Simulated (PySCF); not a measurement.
Species: C2H9FGeSi.
Geometry (PBE0-D3(BJ)/def2-SVP, Å), atoms numbered from 1 in this order:
```
atom  x, y, z in Å
C1     1.6634   -0.8260   -0.3016
C2     1.3545    0.6507   -0.2725
F3     1.3936    1.1037    1.0414
Ge4   -0.4493    1.1268   -0.9573
Si5   -2.0204    0.3595    0.6563
H6     1.7073   -1.1902   -1.3391
H7     0.8993   -1.4092    0.2351
H8     2.6371   -1.0215    0.1748
H9     2.1207    1.2124   -0.8350
H10   -0.5332    2.6573   -1.1160
H11   -0.6724    0.4756   -2.3390
H12   -1.8280    1.0965    1.9403
H13   -3.4214    0.5693    0.1787
H14   -1.8155   -1.1016    0.9029
```

Jobs on this species (14 atoms, 76 electrons) with PySCF (density fitting). Hardware of each: Arm Neoverse V2, one thread (shared host). The host was shared with other jobs, so the times are rough. Peak memory is the resident size of the whole Python process, interpreter and libraries included.

```
level and settings                                     work  basis functions  SCF cycles  wall time  peak memory
      LDA/pcSseg-1                               shieldings              161           ?          ?            ?
     WP04/pcSseg-1                               shieldings              161          12       17 s     0.88 GiB
     BP86/pcSseg-1                               shieldings              161          13       22 s     0.82 GiB
BHandHLYP/pcSseg-1                               shieldings              161          10       17 s     0.89 GiB
      PBE/pcSseg-1                               shieldings              161          13       22 s     0.81 GiB
      KT2/pcSseg-1                               shieldings              161          13       22 s     0.82 GiB
       PBE0/6-31G*  shieldings, charges and field gradients              110          11       12 s     0.62 GiB
    B97-2/pcSseg-1                               shieldings              161          11       17 s     0.91 GiB
       HF/pcSseg-1                               shieldings              161          10      9.5 s     0.87 GiB
```

Fill in the missing figures.

- LDA/pcSseg-1; shieldings: 18 s, 0.74 GiB, 13 SCF cycles

What do all jobs in the table cost together?

About 2.6 min; the longest takes about 14 % of that, and about 2.3 times as long as the shortest.
